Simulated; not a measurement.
`NC(N)(O)[SiH3]` and `NC(N)O` differ in one atom or group.

PBE0-D4/def2-TZVP geometries, multiplicity 1. Each molecule was computed in one conformer, which needn't be the lowest.

| property | `NC(N)(O)[SiH3]` |
| --- | --- |
| LUMO energy (PBE0/def2-TZVPP) / eV | 0.26 |
| HOMO energy (B3LYP/def2-TZVPP) / eV | -6.60 |
| HOMO energy (ωB97M-V/def2-TZVPP) / eV | -9.08 |
| HOMO–LUMO gap (PBE/def2-TZVPP) / eV | 4.91 |
| size of the dipole moment (PBE/def2-TZVPP) / D | 1.05 |
| HOMO energy (PBE0/def2-TZVPP) / eV | -6.79 |

(1) What does the change do to each property? (An estimate is asked.)

## Answers

(1) The program gave:
| property | `NC(N)O` | shift |
| --- | --- | --- |
| LUMO energy (PBE0/def2-TZVPP) / eV | 0.81 | 0.55 |
| HOMO energy (B3LYP/def2-TZVPP) / eV | -6.90 | -0.30 |
| HOMO energy (ωB97M-V/def2-TZVPP) / eV | -9.56 | -0.48 |
| HOMO–LUMO gap (PBE/def2-TZVPP) / eV | 5.58 | 0.67 |
| size of the dipole moment (PBE/def2-TZVPP) / D | 1.97 | 0.92 |
| HOMO energy (PBE0/def2-TZVPP) / eV | -7.12 | -0.33 |

With PBE0 the HOMO falls by 0.33 eV and the LUMO rises by 0.55 eV, so the gap widens by about 0.88 eV. PBE moves the HOMO by -0.13 eV and ωB97M-V by -0.48 eV. Dipoles are sizes alone; their direction can turn.

B3LYP here is the variant with VWN-RPA as its local correlation; programs differ in this.

Positive LUMOs are unbound, so they and the gaps depend on the basis.

Wall times of runs on species here (10 to 13 atoms): PBE0-D4/def2-TZVPP single point (2 runs), 2.1 to 3.5 s each on 2 to 4 threads; B97M-V/def2-TZVPP single point, 5.5 s on 2 threads; PBE0-D4/def2-TZVP relaxation (2 runs), 18 to 32 s each on 2 to 4 threads; PBE0-D4/def2-TZVP vibrational analysis, 78 s on 2 threads. They ran on AMD EPYC 9B14 or Arm Neoverse V1. The hosts were shared, and the program was a development build.
